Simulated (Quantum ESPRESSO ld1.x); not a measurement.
The numbers below are computed, except where a source is named.
Task: All-electron atom: Np47+ in [Kr] 4d10 (the NIST ground configuration). Code: ld1.x of Quantum ESPRESSO 7.5. Model: Dirac Kohn-Sham, LDA (Slater exchange, Perdew-Zunger correlation), spin-unpolarised, spherical densities, point nucleus. Some entries of the table are withheld. Estimate them.

orbital,occ.,eigenvalue (hartree),<1/r> (bohr^-1),r(max) (bohr)
1s1/2,2,(1),125.4,0.0079
2s1/2,2,-899.587,31.76,0.048
2p1/2,2,(2),31.64,0.035
2p3/2,4,(3),23.07,0.043
3s1/2,2,-287.002,11.62,0.135
3p1/2,2,-274.018,11.50,0.124
3p3/2,4,-239.194,9.245,0.142
3d3/2,4,-219.009,9.125,0.109
3d5/2,6,-211.974,8.677,0.114
4s1/2,2,-124.811,5.350,0.290
4p1/2,2,-119.013,5.258,0.283
4p3/2,4,-108.145,4.479,0.315
4d3/2,4,-99.1941,4.352,(4)
4d5/2,6,-97.0285,4.196,(5)

Result: 
(1) 1s1/2 eigenvalue (hartree): -4448.14
(2) 2p1/2 eigenvalue (hartree): -870.548
(3) 2p3/2 eigenvalue (hartree): -722.176
(4) 4d3/2 r(max) (bohr): 0.297
(5) 4d5/2 r(max) (bohr): 0.305

Run time: the calculation behind this took 1.5 s of wall time on one thread (processor not recorded).
